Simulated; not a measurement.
Ideal-gas functions of Cl2H3N2Ta, SMILES `[NH]=[Ta]([NH2])([Cl])[Cl]` at 500 K and 1 bar, from a frequency run at PBE0-D4/def2-TZVP.

Molar mass 282.89 g/mol, point group Cs (symmetry number 1), electronic degeneracy 1, moments of inertia 227.467, 332.323, 415.776 u Å². Harmonic wavenumbers (cm⁻¹, unscaled): 103, 135, 152, 186, 242, 382, 385, 437, 521, 546, 580, 631, 709, 1012, 1550, 3564, 3676, 3678.

Use S(trans) = R[1.5 ln M + 2.5 ln T − 1.1517]; rotational temperatures θ = 24.2544 K / I; S(rot) = R[ln(√π/σ · √(T³/θAθBθC)) + 1.5]; for each mode x = 1.438777 ν̃/T, S = R[x/(eˣ − 1) − ln(1 − e⁻ˣ)] and H = RT x/(eˣ − 1); 1 cm⁻¹ = 0.0119627 kJ/mol; R = 8.31446 J/(mol·K).

By hand: the entropy, in J/(mol·K).

Translation 190.0. Rotation: θ = 0.1066, 0.073, 0.0583 K, giving 126.7. Vibration, mode by mode: 18.46, 16.23, 15.26, 13.61, 11.49, 7.93, 7.88, 6.94, 5.68, 5.36, 4.96, 4.41, 3.69, 1.86, 0.53, 0.00, 0.00, 0.00, in all 124.3. Electronic 0.0. Sum 441.0 J/(mol·K).

By hand: H − E and G − E in kJ/mol, counted from the electronic energy.

Zero-point energy ½ × 18489 × 0.0119627 = 110.6; thermal vibration 31.7; translation, rotation and pV give 4 RT = 16.6. H − E = 158.9 kJ/mol, and G − E = 158.9 − 500 × 441.0/1000 = -61.6 kJ/mol.

Vibration gives 28 % of the entropy, 34.7 J/(mol·K) of it from the modes under 150 cm⁻¹: soft modes count most, and the harmonic formula is weakest for them. The sum counts one conformer and one mirror image; others add a mixing term.

Wall-clock times of runs on this molecule (8 atoms): PBE0-D4/def2-TZVP relaxation, 28 s; PBE0-D4/def2-TZVP vibrational analysis, 1.9 min. They ran on 4 threads of Arm Neoverse V2. The hosts were shared with other jobs. The program was a development build.
